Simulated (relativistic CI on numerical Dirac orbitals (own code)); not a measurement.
Radial Dirac CI calculation of Kr¹³⁺.

Command:

```sh
python run_levels.py task.json out
```

Input:

```
atom Kr  Z=36  charge=13  electrons=23
nucleus A=84  rms_radius_fm=4.1884
hamiltonian dirac-coulomb  breit=on  qed=on  c_scale=1.25
orbitals kli  potential=per-configuration
slater_scale 1
correlation none
mixing on
grid step=0.0125 r_max=7.3
scf mixing=0.4 start=green max_iterations=30 tolerance=2e-08 node_fill=0.05
configurations
  [Ar] 3d5
  [Ne] 3s2 3p5 3d6
end
```

Output:

```
SCF 1: [Ar] 3d5
 iter      energy (Ha)   residual   last orbital (Ha)
    1     -2662.211765   3.71e+00    -29.75092
    2     -2690.124888   1.92e+00    -22.43869
    3     -2699.710299   1.34e-01    -16.15605
    4     -2699.789778   9.04e-02    -16.58134
    5     -2699.805959   6.67e-03    -16.30266
    6     -2699.805999   5.05e-04    -16.27915
    7     -2699.805996   1.23e-04    -16.27634
    8     -2699.805999   2.94e-05    -16.27669
    9     -2699.806000   6.99e-07    -16.27680
   10     -2699.806000   2.78e-08    -16.27680
   11     -2699.806000   2.18e-10    -16.27680
SCF 2: [Ne] 3s2 3p5 3d6
 iter      energy (Ha)   residual   last orbital (Ha)
    1     -2656.666002   3.74e+00    -29.75092
    2     -2685.611515   1.93e+00    -22.34672
    3     -2695.407459   1.42e-01    -16.04831
    4     -2695.501567   9.22e-02    -16.48967
    5     -2695.518327   7.05e-03    -16.20155
    6     -2695.518392   1.02e-03    -16.17891
    7     -2695.518380   7.21e-05    -16.17433
    8     -2695.518382   1.17e-06    -16.17461
    9     -2695.518382   1.35e-06    -16.17461
   10     -2695.518382   2.59e-09    -16.17461
orbital energies (Ha): 2s -82.5603  2p1/2 -76.1037  2p3/2 -74.8543  3s -22.7725  3p1/2 -20.4697  3p3/2 -20.2538  3d3/2 -16.3182  3d5/2 -16.2768
configuration averages (Ha): Dirac-Coulomb, Breit, QED
  3p6 3d5                      -2699.806000    0.896600    0.873807
  3p5 3d6                      -2695.518382    0.890090    0.873519
levels: no., configuration, term, J, E (cm-1), weight
   1 3p6 3d5                6S   5/2              0.0  0.99
   2 3p6 3d5                4G   5/2          80566.1  0.98
   3 3p6 3d5                4G   11/2         80677.5  0.99
   4 3p6 3d5                4G   7/2          80951.2  0.99
   5 3p6 3d5                4G   9/2          81079.4  0.99
   6 3p6 3d5                4P   5/2          91064.9  0.73
   7 3p6 3d5                4P   3/2          92312.6  0.78
   8 3p6 3d5                4P   1/2          93776.4  0.90
   9 3p6 3d5                4D   7/2         100223.3  0.98
  10 3p6 3d5                4D   1/2         102110.7  0.90
  11 3p6 3d5                4D   5/2         103008.7  0.75
  12 3p6 3d5                4D   3/2         103086.3  0.77
  13 3p6 3d5                2I   11/2        114928.6  0.96
  14 3p6 3d5                2I   13/2        115757.2  1.00
lowest total energy -2698.661936 Ha
end: converged
```

Against the reference input this run has: speed of light × 1.25, iteration limit 30. The reference run ends at -2711.646648 Ha with Breit and QED terms. With a changed speed of light or nuclear radius the levels are not those of the real ion, and the QED model is not rescaled.
